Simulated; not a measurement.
Md71+, configuration [Ar] 3d10 4s2. All-electron calculation, scalar-relativistic Kohn-Sham, PBE, spin-polarised, spherical densities, finite nucleus; Fermi nuclear charge, rms radius 5.89 fm (estimated from 0.836 A^(1/3) + 0.57 fm). Program: a radial shooting solver on a logarithmic mesh with Libxc functionals.

Normalised radial functions P(r) = r R(r), r in bohr:

```
   r/bohr * 3p, o 3d, + 4s (the largest magnitude, 2.99, reaches the edge; | marks zero, & curves that meet)
0.0005603                             &  +
0.0007903                             &   +
 0.001124                             &   +
 0.001598                             o*   +
 0.002272                             o*    +
 0.003205                             o *    +
 0.004557                             o  *   +
 0.006479                             o    *+
 0.009213                             o   +  *
    0.013                             +o         *
  0.01848                        +    |  o           *
  0.02628                    +        |    o           *
  0.03736                    +        |         o   *
   0.0527                            +|  *             o
  0.07494                *            |         +              o
   0.1066   *                         |            +             o
   0.1515    *                      + |                    o
   0.2154         +       *           |         o
   0.3039           +              *  | o
   0.4321                       +     &
   0.6144                             &
```

3p: eigenvalue -10344.9 eV, 1 radial node at r = 0.0570 bohr, <r> = 0.131 bohr, 90 % of the charge inside 0.196 bohr. 3d: eigenvalue -9236.1 eV, 0 radial nodes, <r> = 0.119 bohr, 90 % of the charge inside 0.183 bohr. 4s: eigenvalue -5926.6 eV, 3 radial nodes at r = 0.0129, 0.0548, 0.146 bohr, <r> = 0.248 bohr, 90 % of the charge inside 0.350 bohr.

Run time: the calculation behind this took 0.15 s of wall time on one thread (processor not recorded).
